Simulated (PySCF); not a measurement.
H9Si4, SMILES [SiH3][SiH]([SiH3])[SiH2] (connectivity only; charge and spin as stated), charge +1, multiplicity 1. Atoms are numbered in the order given.

```xyz
13

Si    -0.1350     2.1137     0.2866
Si    -0.0189     0.0543    -0.7149
Si    -1.8636    -1.1317     0.2666
Si     2.0136    -0.9339     0.0770
H     -0.3429     3.4257    -0.3803
H     -0.0392     2.2498     1.7634
H     -0.1246     0.3090    -2.1764
H     -1.7213    -2.5013    -0.2911
H     -3.1325    -0.4726    -0.1289
H     -1.6358    -1.0858     1.7337
H      1.9508    -2.3308    -0.4232
H      3.1612    -0.1707    -0.4722
H      1.9394    -0.8567     1.5588
```
Charge +1, spin multiplicity 1.

Geometry: B3LYP-D3(BJ)/def2-SVP. The multiplicity is an assumed one; no other spin state was optimised. The isomer is the one that the SMILES or the coordinates give; other isomers of the formula were not compared.

Level of theory: HF/def2-TZVP run with PySCF.

ESP charges are fitted to the potential on shells at 1.4 to 2.0 van der Waals radii. Atomic charges (e):

```csv
atom,Mulliken,ESP fit,IAO,meta-Löwdin
Si1,0.43,0.74,0.83,0.76
Si2,-0.04,-0.17,0.06,0.05
Si3,0.13,0.38,0.55,0.44
Si4,0.14,0.42,0.55,0.44
H5,0.09,-0.02,-0.07,-0.04
H6,0.10,-0.04,-0.08,-0.05
H7,0.06,0.03,-0.08,-0.06
H8,0.03,-0.02,-0.11,-0.08
H9,0.02,-0.05,-0.13,-0.09
H10,0.01,-0.08,-0.14,-0.10
H11,0.03,-0.04,-0.11,-0.08
H12,0.02,-0.06,-0.13,-0.09
H13,0.01,-0.09,-0.14,-0.10
```

Computed Mayer and Wiberg (Löwdin basis) orders of the bonds:
```json
[
 {"bond": "Si1–Si2", "Mayer": "0.99", "Wiberg": "1.24"},
 {"bond": "Si2–Si3", "Mayer": "0.90", "Wiberg": "1.03"},
 {"bond": "Si2–Si4", "Mayer": "0.91", "Wiberg": "1.04"},
 {"bond": "Si1–H5", "Mayer": "0.95", "Wiberg": "0.98"},
 {"bond": "Si1–H6", "Mayer": "0.94", "Wiberg": "0.97"},
 {"bond": "Si2–H7", "Mayer": "0.96", "Wiberg": "0.91"},
 {"bond": "Si3–H8", "Mayer": "0.96", "Wiberg": "0.95"},
 {"bond": "Si3–H9", "Mayer": "0.96", "Wiberg": "0.97"},
 {"bond": "Si3–H10", "Mayer": "0.95", "Wiberg": "0.96"},
 {"bond": "Si4–H11", "Mayer": "0.96", "Wiberg": "0.95"},
 {"bond": "Si4–H12", "Mayer": "0.96", "Wiberg": "0.96"},
 {"bond": "Si4–H13", "Mayer": "0.95", "Wiberg": "0.96"}
]
```
